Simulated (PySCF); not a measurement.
Several orderings of computed values.

All species are isolated and taken at one optimised geometry, non-relativistic unless stated; the electronic structure was computed with PySCF and density fitting.

The conformers computed, where there is a choice (atom-mapped SMILES and torsion angles):
- `[CH3:1][CH2:2][C@@:3]1([CH3:4])[CH2:5][C@@:6]1([CH3:7])[C:8](=[O:9])[Cl:10]`: C1–C2–C3–C4 -75°, C5–C6–C8–O9 15°
- `[CH3:1][c:2]1[s:3][cH:4][p:5][c:6]1[CH:7]([CH3:8])[CH3:9]`: P5–C6–C7–C8 81°
- `[CH3:1]/[CH:2]=[C:3](/[SiH3:4])[N:5]([CH3:6])[CH3:7]`: C2–C3–N5–C6 80°
- `[CH3:1][CH:2]([CH3:3])[C@@:4]1([CH3:5])[CH2:6][C@@H:7]1[C:8](=[O:9])[Cl:10]`: C1–C2–C4–C5 63°, C6–C7–C8–O9 -20°
- `[CH2:1]=[CH:2][CH2:3][C:4]([CH3:5])([CH3:6])[CH2:7][CH3:8]`: C1–C2–C3–C4 115°, C2–C3–C4–C5 -62°, C3–C4–C7–C8 57°
- `[CH3:1][c:2]1[cH:3][s:4][c:5]([CH:6]([CH3:7])[CH3:8])[p:9]1`: S4–C5–C6–C7 62°

The conformers of `S[C@@H]1CCCNCC1`, `C[C@@H]1[C@@H](C(=O)Cl)CC[C@@H]1C` and `C[Si@@](N)(O)NCCCN` aren't listed.

(1) Rank by HOMO energy, highest first (PBE0/pcSseg-1 at GFN2-xTB geometries).
A. `CC1=C(C(C)C)P=CS1`
B. `C[Si@@](N)(O)NCCCN`
C. `CC[C@@]1(C)C[C@@]1(C)C(=O)Cl`
D. `S[C@@H]1CCCNCC1`
E. `C[C@@H]1[C@@H](C(=O)Cl)CC[C@@H]1C`
F. `C/C=C(/[SiH3])N(C)C`

(2) Give the two extremes of that set in hartree.

(3) Rank by HOMO–LUMO gap, highest first (PBE0/pcSseg-1 at GFN2-xTB geometries).
A. `C[C@@H]1[C@@H](C(=O)Cl)CC[C@@H]1C`
B. `Cc1c(pcs1)C(C)C`
C. `C/C=C(/[SiH3])N(C)C`
D. `CC(C)[C@@]1(C)C[C@@H]1C(=O)Cl`
E. `C=CCC(C)(C)CC`

(4) By how much do the two ends of that ranking differ?

(5) Rank by smallest rotational constant, lowest first (GFN2-xTB).
A. `CC1=C(C(C)C)P=CS1`
B. `C=CCC(C)(C)CC`
C. `[C@]1(C[C@@]1(CC)C)(C)C(Cl)=O`
D. `CC(C)[C@@]1(C)C[C@@H]1C(=O)Cl`

(6) Rank by dipole moment, lowest first (PBE0/pcSseg-1 at GFN2-xTB geometries).
A. `Cc1scpc1C(C)C`
B. `CC(C)[C@@]1(C)C[C@@H]1C(=O)Cl`
C. `Cc1csc(C(C)C)p1`
D. `CC[C@@]1(C)C[C@@]1(C)C(=O)Cl`
E. `C(C=C)C(C)(C)CC`

(7) By how much do the two ends of that ranking differ?

Answers

(1) F (-5.88 eV), D (-6.31 eV), B (-6.49 eV), A (-6.67 eV), C (-8.01 eV), E (-8.38 eV).

(2) `C[C@@H]1[C@@H](C(=O)Cl)CC[C@@H]1C`: -0.308 Eh; `C/C=C(/[SiH3])N(C)C`: -0.216 Eh.

(3) E (7.80 eV), A (7.51 eV), D (7.28 eV), C (6.05 eV), B (5.53 eV).

(4) By 2.27 eV, between `C=CCC(C)(C)CC` and `Cc1scpc1C(C)C`.

(5) D (0.587 GHz), C (0.659 GHz), A (0.730 GHz), B (1.195 GHz).

(6) E (0.36 D), C (0.77 D), A (1.88 D), D (3.60 D), B (3.87 D).

(7) By 3.51 D, between `CC(C)[C@@]1(C)C[C@@H]1C(=O)Cl` and `C=CCC(C)(C)CC`.

Cost: 9 timed runs behind this (PBE0/pcSseg-1 NMR shielding; inputs of 20 to 24 atoms) needed 43 s to 5.6 min of wall time each (median 76 s), on one thread of various Arm Neoverse and Intel Xeon processors (where recorded). Some hosts were shared with other jobs.
